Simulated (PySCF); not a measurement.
A series of derivatives of C=C[S-]

Parent skeleton `[CH2:1]=[CH:2][S-:3]`; one hydrogen on atom 2 is replaced by X. Hydrogens on one atom are averaged.

Calculated, not measured (PySCF 2.14): PBE0/pcSseg-1 with gauge-including orbitals, PBE0-D3(BJ)/def2-SVP structure. One conformer, no solvent, non-relativistic Hamiltonian.

δ = σ(ref) − σ, references computed at the same level: ¹³C (σref 184.41), ¹H (σref 31.27) vs TMS; ³³S (σref 495.66) against CS2.

Parent (X = H): C1 95.5, C2 173.4, S3 31.2, H(C1) 4.01 ppm. Effects are Δδ = δ(X) − δ(H), positive for deshielding.

(1) Give Δδ (ppm) for X = Cl, N=CH2, F, Br, CH2OH.

(2) Which position responds most, and to which substituents?

Answers

(1) 
```tsv
X	SMILES	C1	C2	S3	H(C1)
Cl	C=C([S-])Cl	-1.9	+12.2	+49.0	-0.14
N=CH2	C=NC(=C)[S-]	+14.4	+11.3	-155.8	+0.83
F	C=C(F)[S-]	-22.0	+24.7	-87.1	-0.67
Br	C=C([S-])Br	-0.5	+20.0	+105.2	-0.25
CH2OH	C=C([S-])CO	-7.2	+9.2	-105.5	+0.28
```

(2) S3: from -155.8 ppm with N=CH2 to +105.2 ppm with Br.

Spin–orbit coupling is absent, so the carbon bonded to Br is computed too deshielded.

Time and hardware: 6 timed runs behind this (PBE0/pcSseg-1 NMR shielding; inputs of 6 to 10 atoms) needed 2.9 to 14 s of wall time each (median 6.5 s), on one thread of Arm Neoverse V1 (where recorded). Some hosts were shared with other jobs, which can slow a run.
